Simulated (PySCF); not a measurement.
Computed with PBE0-D4/def2-TZVP (PySCF).

```python
import json, numpy as np
from pyscf import gto, dft
from fastk import lowrank_exchange
atoms = """
Br    -0.358718     1.938020    -0.963087
Si    -0.000000     0.000000    -0.000000
Br    -0.966314    -1.586416    -1.166901
Br     2.158491    -0.377954     0.101000
Br    -0.833459     0.026351     2.028987
"""
def scf(charge, spin, dm0=None):
    mol = gto.M(atom=atoms, basis='def2-tzvp', ecp={}, charge=charge, spin=spin, verbose=4, max_memory=5040)
    mf = dft.KS(mol, xc='pbe0').density_fit(auxbasis="def2-universal-jkfit")
    mf.disp = 'd4'
    mf.grids.level = 3
    mf.conv_tol = 1e-8
    mf.max_cycle = 60
    mf.kernel(dm0)
    if not mf.converged:
        mf = mf.newton().run(mf.mo_coeff, mf.mo_occ).undo_soscf()
    return mf
mf = scf(0, 0)
lowrank_exchange(mf)  # same exchange matrices as the stock routine, built faster for response steps
e, occ = np.ravel(mf.mo_energy), np.ravel(mf.mo_occ)
ev = 27.211386245988
occupied, empty = np.sort(e[occ > 0]) * ev, np.sort(e[occ == 0]) * ev
print("highest occupied levels (eV):", np.round(occupied[-6:], 3))
print("lowest empty levels (eV):", np.round(empty[:6], 3))
res = dict(converged=bool(mf.converged), energy=mf.e_tot, dispersion=float(mf.get_dispersion()) if mf.do_disp() else 0.0, nlc=bool(mf.do_nlc()), nao=mf.mol.nao, cycles=mf.cycles,
           occupied=occupied[-8:].tolist(), empty=empty[:8].tolist(), dipole=mf.dip_moment().tolist(), s2=float(mf.spin_square()[0]),
           mulliken=mf.mulliken_pop(verbose=3)[1].tolist(), meta_lowdin=mf.mulliken_meta(verbose=3)[1].tolist())
mf.grids = dft.gen_grid.Grids(mf.mol).set(level=1).build()  # coarser grid for the response steps
for singlet, n in ((True, 6), (False, 3)):
    td = mf.TDA(); td.singlet = singlet; td.nstates = n; td.conv_tol = 1e-4; td.kernel(); td.analyze(verbose=3)
    res["singlets" if singlet else "triplets"] = dict(e=(td.e * ev).tolist(), converged=np.ravel(td.converged).tolist(), f=td.oscillator_strength().tolist() if singlet else None)
dm = mf.make_rdm1()
res["vertical"] = []
for charge, spin in [(1, 1)]:
    ion = scf(charge, spin, np.array([dm / 2, dm / 2]) if dm.ndim == 2 else dm.sum(0))
    res["vertical"].append(dict(charge=charge, spin=spin, energy=ion.e_tot, converged=bool(ion.converged), s2=float(ion.spin_square()[0]), homo=float(np.ravel(ion.mo_energy)[np.ravel(ion.mo_occ) > 0].max() * ev)))
json.dump(res, open("result.json", "w"))
```

Output (fastk is a local helper that only speeds up exchange builds; the second block of atomic charges is the meta-Löwdin one):

```
nuclear repulsion = 1558.57508084335
number of shells = 77
number of NR pGTOs = 475
number of NR cGTOs = 229
basis = def2-tzvp
ecp = {}

******** <class 'pyscf.df.df_jk.DFRKS'> ********
method = DFRKS
initial guess = minao
damping factor = 0
level_shift factor = 0
DIIS = <class 'pyscf.scf.diis.CDIIS'>
diis_start_cycle = 1
diis_space = 8
diis_damp = 0
SCF conv_tol = 1e-08
SCF conv_tol_grad = None
SCF max_cycles = 60
direct_scf = False
XC library pyscf.dft.libxc version 7.1.2
    S. Lehtola, C. Steigemann, M. J. T. Oliveira, and M. A. L. Marques,  SoftwareX 7, 1–5 (2018)
XC functionals = pbe0
    C. Adamo and V. Barone,  J. Chem. Phys. 110, 6158 (1999)
    M. Ernzerhof and G. E. Scuseria,  J. Chem. Phys. 110, 5029 (1999)
radial grids:
    Treutler-Ahlrichs [JCP 102, 346 (1995); DOI:10.1063/1.469408] (M4) radial grids

becke partition: Becke, JCP 88, 2547 (1988); DOI:10.1063/1.454033
grids dens level: 3
symmetrized grids: False
small_rho_cutoff = 0
Initial guess from minao.
tot grids = 100880
******** <class 'pyscf.df.df.DF'> ********
auxbasis = def2-universal-jkfit
Calc dispersion correction with DFTD4.
Parameters: xc=pbe0, atm=True
init E= -10581.443158783
  HOMO = -0.324172691775486  LUMO = -0.0811581863912476  gap/eV = 6.61276
cycle= 1 E= -10584.9797974841  delta_E= -3.54  |g|= 0.602  |ddm|= 2.55
  HOMO = -0.331065053657788  LUMO = -0.101003813857702  gap/eV = 6.26029
cycle= 2 E= -10584.938559806  delta_E= 0.0412  |g|= 0.614  |ddm|= 0.843
  HOMO = -0.313001215563455  LUMO = -0.0474876751534055  gap/eV = 7.22499
cycle= 3 E= -10585.013690007  delta_E= -0.0751  |g|= 0.221  |ddm|= 0.622
  HOMO = -0.318455511713494  LUMO = -0.0603193936858819  gap/eV = 7.02424
cycle= 4 E= -10585.0255790981  delta_E= -0.0119  |g|= 0.0105  |ddm|= 0.161
  HOMO = -0.319853647071454  LUMO = -0.0605838933227449  gap/eV = 7.05509
cycle= 5 E= -10585.0255992071  delta_E= -2.01e-05  |g|= 0.00424  |ddm|= 0.0131
  HOMO = -0.319400257000459  LUMO = -0.0602189787321592  gap/eV = 7.05268
cycle= 6 E= -10585.0256021599  delta_E= -2.95e-06  |g|= 0.000413  |ddm|= 0.00373
  HOMO = -0.319377091121766  LUMO = -0.0601990061516595  gap/eV = 7.05259
cycle= 7 E= -10585.0256021959  delta_E= -3.6e-08  |g|= 5.8e-05  |ddm|= 0.000322
  HOMO = -0.319380812729393  LUMO = -0.0602023772713753  gap/eV = 7.05260
cycle= 8 E= -10585.0256021967  delta_E= -8.75e-10  |g|= 8.13e-06  |ddm|= 6.3e-05
  HOMO = -0.319381567322445  LUMO = -0.0602041989459323  gap/eV = 7.05258
Extra cycle  E= -10585.0256021967  delta_E= 1.09e-11  |g|= 1.36e-05  |ddm|= 2.03e-05
converged SCF energy = -10585.0256021967
highest occupied levels (eV): [-9.413 -9.413 -9.413 -8.691 -8.691 -8.691]
lowest empty levels (eV): [-1.638 -0.079 -0.079 -0.079  2.832  3.651]
Calc dispersion correction with DFTD4.
Parameters: xc=pbe0, atm=True
Dipole moment(X, Y, Z, Debye): -0.00002,  0.00001,  0.00004
 ** Mulliken atomic charges  **
charge of    0Br =     -0.12858
charge of    1Si =      0.51435
charge of    2Br =     -0.12859
charge of    3Br =     -0.12859
charge of    4Br =     -0.12858
 ** Mulliken atomic charges  **
charge of    0Br =     -0.19952
charge of    1Si =      0.79808
charge of    2Br =     -0.19952
charge of    3Br =     -0.19952
charge of    4Br =     -0.19952
tot grids = 35744

******** <class 'pyscf.tdscf.rks.TDA'> for <class 'pyscf.df.df_jk.DFRKS'> ********
nstates = 6 singlet
deg_eia_thresh = 1.000e-03
wfnsym = None
conv_tol = 0.0001
eigh lindep = 1e-12
eigh level_shift = 0
eigh max_cycle = 100

Excitation energies (eV)
[5.76679204 5.76680022 5.76680589 6.59166569 6.59167179 6.59169147]

** Singlet excitation energies and oscillator strengths **
Excited State   1:      5.76679 eV    215.00 nm  f=0.0000
Excited State   2:      5.76680 eV    215.00 nm  f=0.0000
Excited State   3:      5.76681 eV    215.00 nm  f=0.0000
Excited State   4:      6.59167 eV    188.09 nm  f=0.0535
Excited State   5:      6.59167 eV    188.09 nm  f=0.0535
Excited State   6:      6.59169 eV    188.09 nm  f=0.0535

******** <class 'pyscf.tdscf.rks.TDA'> for <class 'pyscf.df.df_jk.DFRKS'> ********
nstates = 3 triplet
deg_eia_thresh = 1.000e-03
wfnsym = None
conv_tol = 0.0001
eigh lindep = 1e-12
eigh level_shift = 0
eigh max_cycle = 100

Excitation energies (eV)
[5.38817965 5.38825676 5.38827524]

** Triplet excitation energies and oscillator strengths **
Excited State   1:      5.38818 eV    230.10 nm  f=0.0000
Excited State   2:      5.38826 eV    230.10 nm  f=0.0000
Excited State   3:      5.38828 eV    230.10 nm  f=0.0000

nuclear repulsion = 1558.57508084335
number of shells = 77
number of NR pGTOs = 475
number of NR cGTOs = 229
basis = def2-tzvp
ecp = {}

******** <class 'pyscf.df.df_jk.DFUKS'> ********
method = DFUKS
initial guess = minao
damping factor = 0
level_shift factor = 0
DIIS = <class 'pyscf.scf.diis.CDIIS'>
diis_start_cycle = 1
diis_space = 8
diis_damp = 0
SCF conv_tol = 1e-08
SCF conv_tol_grad = None
SCF max_cycles = 60
direct_scf = False
number electrons alpha = 77  beta = 76
XC library pyscf.dft.libxc version 7.1.2
    S. Lehtola, C. Steigemann, M. J. T. Oliveira, and M. A. L. Marques,  SoftwareX 7, 1–5 (2018)
XC functionals = pbe0
    C. Adamo and V. Barone,  J. Chem. Phys. 110, 6158 (1999)
    M. Ernzerhof and G. E. Scuseria,  J. Chem. Phys. 110, 5029 (1999)
radial grids:
    Treutler-Ahlrichs [JCP 102, 346 (1995); DOI:10.1063/1.469408] (M4) radial grids

becke partition: Becke, JCP 88, 2547 (1988); DOI:10.1063/1.454033
grids dens level: 3
symmetrized grids: False
small_rho_cutoff = 0
tot grids = 100880
******** <class 'pyscf.df.df.DF'> ********
auxbasis = def2-universal-jkfit
Calc dispersion correction with DFTD4.
Parameters: xc=pbe0, atm=True
init E= -10585.0253120278
  alpha nocc = 77  HOMO = -0.319380775571017  LUMO = -0.0602016372809651

WARN: beta  nocc = 76  HOMO -0.319380841106058 >= LUMO -0.319380775571017

WARN: HOMO -0.319380775571017 >= LUMO -0.319380775571017

cycle= 1 E= -10584.6175464724  delta_E= 0.408  |g|= 0.164  |ddm|= 0.685
  alpha nocc = 77  HOMO = -0.488015159583836  LUMO = -0.273144335326405
  beta  nocc = 76  HOMO = -0.487446726939968  LUMO = -0.485971229781287
  HOMO = -0.48744672694  LUMO = -0.485971229781  gap/eV = 0.04015
cycle= 2 E= -10584.4953885906  delta_E= 0.122  |g|= 0.423  |ddm|=    1
  alpha nocc = 77  HOMO = -0.525057858555761  LUMO = -0.255935854137649
  beta  nocc = 76  HOMO = -0.507707363346185  LUMO = -0.473501033196472
  HOMO = -0.507707363346  LUMO = -0.473501033196  gap/eV = 0.93080
cycle= 3 E= -10584.6290542286  delta_E= -0.134  |g|= 0.128  |ddm|= 0.934
  alpha nocc = 77  HOMO = -0.506008867056536  LUMO = -0.24165315964299
  beta  nocc = 76  HOMO = -0.488886489367998  LUMO = -0.462596141520351
  HOMO = -0.488886489368  LUMO = -0.46259614152  gap/eV = 0.71540
cycle= 4 E= -10584.6374608695  delta_E= -0.00841  |g|= 0.0453  |ddm|= 0.122
  alpha nocc = 77  HOMO = -0.499339838697209  LUMO = -0.241156139873738
  beta  nocc = 76  HOMO = -0.487076088552038  LUMO = -0.456315330911274
  HOMO = -0.487076088552  LUMO = -0.456315330911  gap/eV = 0.83704
cycle= 5 E= -10584.6389861177  delta_E= -0.00153  |g|= 0.0245  |ddm|= 0.0793
  alpha nocc = 77  HOMO = -0.497016096582299  LUMO = -0.239331956502388
  beta  nocc = 76  HOMO = -0.488524705769142  LUMO = -0.453507178685964
  HOMO = -0.488524705769  LUMO = -0.453507178686  gap/eV = 0.95288
cycle= 6 E= -10584.6394490992  delta_E= -0.000463  |g|= 0.0103  |ddm|= 0.0485
  alpha nocc = 77  HOMO = -0.4974933197298  LUMO = -0.239837726867336
  beta  nocc = 76  HOMO = -0.490394465791163  LUMO = -0.452259255138353
  HOMO = -0.490394465791  LUMO = -0.452259255138  gap/eV = 1.03771
cycle= 7 E= -10584.6396195465  delta_E= -0.00017  |g|= 0.00647  |ddm|= 0.0369
  alpha nocc = 77  HOMO = -0.497734461246181  LUMO = -0.240148372343597
  beta  nocc = 76  HOMO = -0.491163889630249  LUMO = -0.45203982658815
  HOMO = -0.49116388963  LUMO = -0.452039826588  gap/eV = 1.06462
cycle= 8 E= -10584.6397012232  delta_E= -8.17e-05  |g|= 0.00506  |ddm|= 0.0211
  alpha nocc = 77  HOMO = -0.498479962374579  LUMO = -0.240126184105776
  beta  nocc = 76  HOMO = -0.491774596412388  LUMO = -0.4516815655535
  HOMO = -0.491774596412  LUMO = -0.451681565553  gap/eV = 1.09099
cycle= 9 E= -10584.6398394846  delta_E= -0.000138  |g|= 0.0064  |ddm|= 0.0395
  alpha nocc = 77  HOMO = -0.500029334024296  LUMO = -0.239884095901845
  beta  nocc = 76  HOMO = -0.49246267323561  LUMO = -0.451132041562756
  HOMO = -0.492462673236  LUMO = -0.451132041563  gap/eV = 1.12466
cycle= 10 E= -10584.6400472129  delta_E= -0.000208  |g|= 0.00666  |ddm|= 0.0568
  alpha nocc = 77  HOMO = -0.504079045777877  LUMO = -0.239760746267647
  beta  nocc = 76  HOMO = -0.494469267724453  LUMO = -0.44998773475054
  HOMO = -0.494469267724  LUMO = -0.449987734751  gap/eV = 1.21040
cycle= 11 E= -10584.6404675486  delta_E= -0.00042  |g|= 0.0048  |ddm|= 0.124
  alpha nocc = 77  HOMO = -0.504878797610485  LUMO = -0.239772255103322
  beta  nocc = 76  HOMO = -0.494562065540126  LUMO = -0.450273913287589
  HOMO = -0.49456206554  LUMO = -0.450273913288  gap/eV = 1.20514
cycle= 12 E= -10584.6405536118  delta_E= -8.61e-05  |g|= 0.00434  |ddm|= 0.0295
  alpha nocc = 77  HOMO = -0.506265567205526  LUMO = -0.239622761761028
  beta  nocc = 76  HOMO = -0.494966464185636  LUMO = -0.450076717570226
  HOMO = -0.494966464186  LUMO = -0.45007671757  gap/eV = 1.22151
cycle= 13 E= -10584.6406997447  delta_E= -0.000146  |g|= 0.00337  |ddm|= 0.0555
  alpha nocc = 77  HOMO = -0.507967349156029  LUMO = -0.23956510420853
  beta  nocc = 76  HOMO = -0.496298739145761  LUMO = -0.447452245584909
  HOMO = -0.496298739146  LUMO = -0.447452245585  gap/eV = 1.32918
cycle= 14 E= -10584.6408925777  delta_E= -0.000193  |g|= 0.00814  |ddm|= 0.137
  alpha nocc = 77  HOMO = -0.508810654437948  LUMO = -0.239602463422917
  beta  nocc = 76  HOMO = -0.496293086327875  LUMO = -0.44918133286254
  HOMO = -0.496293086328  LUMO = -0.449181332863  gap/eV = 1.28198
cycle= 15 E= -10584.6409390724  delta_E= -4.65e-05  |g|= 0.00223  |ddm|= 0.0147
  alpha nocc = 77  HOMO = -0.508600214390182  LUMO = -0.239571410058394
  beta  nocc = 76  HOMO = -0.496376392376099  LUMO = -0.448065290033593
  HOMO = -0.496376392376  LUMO = -0.448065290034  gap/eV = 1.31461
cycle= 16 E= -10584.6410054642  delta_E= -6.64e-05  |g|= 0.00548  |ddm|= 0.0953
  alpha nocc = 77  HOMO = -0.509213858352204  LUMO = -0.239582099767306
  beta  nocc = 76  HOMO = -0.496471269699031  LUMO = -0.448862814947422
  HOMO = -0.496471269699  LUMO = -0.448862814947  gap/eV = 1.29549
cycle= 17 E= -10584.641031699  delta_E= -2.62e-05  |g|= 0.00221  |ddm|= 0.00863
  alpha nocc = 77  HOMO = -0.509092830332345  LUMO = -0.239553015464011
  beta  nocc = 76  HOMO = -0.496426421586612  LUMO = -0.448629298567425
  HOMO = -0.496426421587  LUMO = -0.448629298567  gap/eV = 1.30063
cycle= 18 E= -10584.6410381779  delta_E= -6.48e-06  |g|= 0.00299  |ddm|= 0.0283
  alpha nocc = 77  HOMO = -0.509337179136847  LUMO = -0.23956544196111
  beta  nocc = 76  HOMO = -0.496479356604091  LUMO = -0.448949656550766
  HOMO = -0.496479356604  LUMO = -0.448949656551  gap/eV = 1.29335
cycle= 19 E= -10584.6410453499  delta_E= -7.17e-06  |g|= 0.00174  |ddm|= 0.00869
  alpha nocc = 77  HOMO = -0.50957165233971  LUMO = -0.239568512942936
  beta  nocc = 76  HOMO = -0.49651226311014  LUMO = -0.449233867737695
  HOMO = -0.49651226311  LUMO = -0.449233867738  gap/eV = 1.28651
cycle= 20 E= -10584.6410496286  delta_E= -4.28e-06  |g|= 0.00057  |ddm|= 0.0225
  alpha nocc = 77  HOMO = -0.509577804272797  LUMO = -0.239559403681572
  beta  nocc = 76  HOMO = -0.49642013670323  LUMO = -0.449574710844864
  HOMO = -0.496420136703  LUMO = -0.449574710845  gap/eV = 1.27473
cycle= 21 E= -10584.641049041  delta_E= 5.88e-07  |g|= 0.000798  |ddm|= 0.0116
  alpha nocc = 77  HOMO = -0.509653554442719  LUMO = -0.239566463007886
  beta  nocc = 76  HOMO = -0.496542498559658  LUMO = -0.449405035229665
  HOMO = -0.49654249856  LUMO = -0.44940503523  gap/eV = 1.28268
cycle= 22 E= -10584.6410499431  delta_E= -9.02e-07  |g|= 0.000113  |ddm|= 0.00644
  alpha nocc = 77  HOMO = -0.509656575269984  LUMO = -0.239563606101161
  beta  nocc = 76  HOMO = -0.496542441737574  LUMO = -0.449377248252953
  HOMO = -0.496542441738  LUMO = -0.449377248253  gap/eV = 1.28343
cycle= 23 E= -10584.6410499956  delta_E= -5.26e-08  |g|= 5.63e-05  |ddm|= 0.00424
  alpha nocc = 77  HOMO = -0.509660887532341  LUMO = -0.239564107312191
  beta  nocc = 76  HOMO = -0.496547117772406  LUMO = -0.449396677522115
  HOMO = -0.496547117772  LUMO = -0.449396677522  gap/eV = 1.28303
cycle= 24 E= -10584.6410499954  delta_E= 2.55e-10  |g|= 4.32e-05  |ddm|= 0.00074
  alpha nocc = 77  HOMO = -0.509660166076734  LUMO = -0.239564338153022
  beta  nocc = 76  HOMO = -0.496547757988848  LUMO = -0.449393707301217
  HOMO = -0.496547757989  LUMO = -0.449393707301  gap/eV = 1.28313
Extra cycle  E= -10584.6410499954  delta_E=    0  |g|= 7.65e-05  |ddm|= 0.000192
converged SCF energy = -10584.6410499954  <S^2> = 0.75476686  2S+1 = 2.0047612
```

Cost: very roughly 4 core-minutes.
